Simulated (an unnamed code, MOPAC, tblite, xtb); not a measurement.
## How methods differ on CH3F3Si (methyltrifluorosilane)

CH3F3Si, singlet, SMILES `C[Si](F)(F)F`. Each level relaxes the structure for itself.

Quantity: the highest harmonic wavenumber at each level's own minimum, in cm⁻¹. The values are calculated.

```csv
level,kind,program,value (cm⁻¹)
PM3,semi-empirical,MOPAC,3229
MNDOD,semi-empirical,MOPAC,3302
GFN2-xTB,semi-empirical,xtb,3046
GFN1-xTB,semi-empirical,tblite,3025
HF/STO-3G,Hartree–Fock,unnamed code,3756
HF/3-21G,Hartree–Fock,unnamed code,3277
HF/6-31G* (Cartesian functions),Hartree–Fock,unnamed code,3284
PBE/def2-SVP,GGA,unnamed code,3096
PBE0-D4/def2-TZVP,global hybrid,unnamed code,3153
B3LYP/6-31G* (Cartesian functions),global hybrid,unnamed code,3143
```

Harmonic and unscaled. The values span 3025 to 3756 cm⁻¹. Without the sets that lack polarisation functions the rows with a basis span only 3096 to 3284 cm⁻¹.
